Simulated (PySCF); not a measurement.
Compound: C7H8O2 (charge +1 and doublet state).
Z-matrix (Å and degrees, GFN2-xTB geometry), rows numbered from 1:
```
C 
C   1  1.3548
C   2  1.3983  1  122.49
C   3  1.3569  2  152.46  1     9.76
C   4  1.4366  3  151.02  2    19.52
C   4  1.4731  3   63.40  2  -175.80
O   6  1.4239  3  121.69  4   102.66
C   7  1.3196  6  115.56  3   137.66
O   8  1.1911  7  126.09  6     3.97
H   1  1.0777  2  120.92  3  -179.29
H   1  1.0786  2  121.87  3     1.14
H   2  1.0829  1  120.55  3  -179.24
H   5  1.0926  4  110.99  3   128.94
H   5  1.0885  4  112.35  3     3.84
H   5  1.0976  4  108.33  3  -115.98
H   6  1.0979  3  119.66  4  -114.54
H   8  1.1047  7  108.85  6  -176.43
```

The hyperfine couplings belong to this conformer and change with its torsions.

As a line formula: `O(C=O)[C@@H]1C(=C1[CH][CH2+])C` [radical] (charge +1).

Method used: UKS B3LYP, pcH-1 on C H O, non-relativistic, mean-field spin-orbit, GIAO (PySCF). One conformer (not necessarily the lowest) at the GFN2-xTB geometry, without solvent, vibrations or thermal averaging. Couplings are sensitive to structure, and on GFN2-xTB geometries they can be far from those on DFT ones, by a factor of two or more for some ions and for spin on atoms past the first row. The frame is twisted about the C2–C3 bond at this geometry (dihedral C1–C2–C3–C4 = 10°); couplings at other torsion angles weren't computed. The SCF solution wasn't tested for stability.

(1) The isotropic 17O couplings are -8.8, +5.6 MHz. Assign them to O7; O9.

Results:

(1) 
```
site  a_iso (MHz)  ρ(0) (bohr⁻³)         position  distance from C1 (Å)  spin population  largest |T| (MHz)
  O7         +5.6        -0.0093  2 bonds from C4                  4.86            +0.05               21.8
  O9         -8.8        +0.0146  4 bonds from C4                  6.19            +0.12               38.8
```

ρ(0) is the spin density at the nucleus and T the dipolar tensor; entries for several nuclei are means. Largest spin populations (Mulliken): C1 (+0.38), C4 (+0.27), C3 (+0.17) and O9 (+0.12). Three atoms exceed +0.15. Main spin sites, with 60 % or more of the largest population: C1, C4; positions count bonds from the nearest.

The spin density at the nucleus, in bohr⁻³, is negative for C2 (-0.0132), C8 (-0.0129) and C6 (-0.0119), for instance. A restricted open-shell determinant has no negative spin density anywhere; here it arises because α and β orbitals differ (spin polarisation).

Nuclei that the bonding pattern makes equivalent are averaged, as if the motion that swaps them (rotation, inversion, ring flip) were fast. H10 and H11 aren't averaged: C1 is flat or nearly so (angle sum 360°), and its turn about the short C1–C2 bond (1.35 Å) is taken as slow. The three 1H nuclei of mean +37.8 MHz run from 3.6 to 82.7 MHz in the frozen geometry.

The SMILES `[CH2+][CH]C1=C(C)[C@H]1OC=O` draws the unpaired electron on C2, whose computed spin population is only -0.01.

Cost: the PySCF run behind this (17 atoms in its input) took 3.7 min (wall time) on one thread of Intel Xeon at 2.5 GHz, with a peak memory of 0.97 GiB. The host was shared with other jobs.
